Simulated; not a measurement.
Bk V, 93 electrons, occupied as [Rn] 5f7. Calculated with a radial shooting solver on a logarithmic mesh with Libxc functionals: non-relativistic Kohn-Sham, LB94 model potential, spin-polarised, spherical densities, point nucleus; open shells are filled with parallel spins first (spin-orbit coupling, left out, can overturn this in heavy ions); relativity is left out, which matters for an element this heavy.

Unscreened Slater integrals over Kohn-Sham orbitals (hartree). They are taken over the spin-up orbitals.

integral      value
F0(5f,5f)   0.87906
F2(5f,5f)   0.44593
F4(5f,5f)   0.29436
F6(5f,5f)   0.21731
F0(5f,6p)   0.63688
F2(5f,6p)   0.26041
G2(5f,6p)   0.13530
G4(5f,6p)   0.10605
F0(5f,6s)   0.68388
G3(5f,6s)   0.14922
F0(5f,5d)   0.98541
F2(5f,5d)   0.49048
F4(5f,5d)   0.32310
G1(5f,5d)   0.60039
G3(5f,5d)   0.37441
G5(5f,5d)   0.26836
F0(6p,6p)   0.54663
F2(6p,6p)   0.30085
F0(6p,6s)   0.57120
G1(6p,6s)   0.39503
F0(6p,5d)   0.66833
F2(6p,5d)   0.21502
G1(6p,5d)  0.054919
G3(6p,5d)  0.055332
F0(6s,6s)   0.60071
F0(6s,5d)   0.72351
G2(6s,5d)  0.076449
F0(5d,5d)    1.1422
F2(5d,5d)   0.60628
F4(5d,5d)   0.41427

Derived for the open shells (J is the average intra-shell exchange parameter used in DFT+U). 5f: F4/F2 = 0.660, F6/F2 = 0.487, J = (286 F2 + 195 F4 + 250 F6)/6435 = 0.03718 hartree.

Cost: the calculation behind this took 0.33 s on one thread (processor not recorded).
